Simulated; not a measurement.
Md38.375+, configuration [Ar] 3d9.625 4s2 4p6 4d10 4f14 5s2 5p1 (fractional occupations, a model configuration). Calculated with a radial shooting solver on a logarithmic mesh with Libxc functionals: scalar-relativistic Kohn-Sham, PBE, spin-unpolarised, spherical densities, finite nucleus; Fermi nuclear charge, rms radius 5.89 fm (estimated from 0.836 A^(1/3) + 0.57 fm).

Normalised radial functions P(r) = r R(r), r in bohr:

```
   r/bohr * 5s, o 5p (the largest magnitude, 1.69, reaches the edge; | marks zero, & curves that meet)
 0.001227                             o   *
 0.001585                             o    *
 0.002064                             o    *
 0.002666                             |o    *
 0.003444                             |o    *
 0.004485                             | o   *
 0.005793                             | o   *
 0.007483                             |  o *
 0.009744                             |  *o
  0.01259                             *     o
  0.01626                          *  |      o
  0.02117                       *     |       o
  0.02735                    *        |        o
  0.03533                     *       |      o
    0.046                         *   |  o
  0.05942                          o  |  *
  0.07676                   o         |         *
  0.09995                 o           |           *
   0.1291                       o     |   *
   0.1668                    *        |     o
   0.2154            *                |               o
   0.2805                     *       |            o
   0.3624                        o    |           *
   0.4681      o                      |                          *
   0.6095   o                         |                       *
   0.7873              o              |          *
    1.017                        o    |  *
    1.324                            o*
    1.711                             &
```

5s: eigenvalue -1593.4 eV, 4 radial nodes at r = 0.0129, 0.0543, 0.141, 0.313 bohr, <r> = 0.511 bohr, 90 % of the charge inside 0.711 bohr. 5p: eigenvalue -1399.3 eV, 3 radial nodes at r = 0.0524, 0.149, 0.341 bohr, <r> = 0.557 bohr, 90 % of the charge inside 0.777 bohr.

The calculation behind this took 0.11 s of wall time on one thread (processor not recorded).
